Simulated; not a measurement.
No4+, configuration [Rn] 5f11 7p1 (not the ground configuration). Method: Dirac Kohn-Sham, LDA (Slater exchange, Perdew-Wang correlation), spin-unpolarised, spherical densities, finite nucleus; open shells fill j = l - 1/2 first; Fermi nuclear charge, rms radius 5.9 fm (estimated from 0.836 A^(1/3) + 0.57 fm); computed with a radial shooting solver on a logarithmic mesh with Libxc functionals.

Radial electron density D(r) = 4 pi r^2 rho(r):

r (bohr),D(r) (e/bohr)
0.002794,113.8
0.003817,140.5
0.005214,161.4
0.007181,169.4
0.00981,161.9
0.01351,148.1
0.01846,150.1
0.02521,177.4
0.03472,202.1
0.04744,185.6
0.06533,165.9
0.08925,194.1
0.1219,186.2
0.1679,134.2
0.2294,149.7
0.3159,119.3
0.4316,61.23
0.5896,54.45
0.8119,38.17
1.109,21.14
1.528,9.259
2.087,2.511
2.851,0.7097
3.926,0.2000
5.364,0.01805
7.387,0.0002485

D(r) has 4 maxima, at r = 0.00712, 0.0361, 0.102, 0.247 bohr, and minima at 0.0155, 0.0633, 0.178 bohr, inside which lie 2.13, 10.74, 30.24 electrons.

Cost: the run behind this needed 0.27 s (wall time) on one thread (processor not recorded).
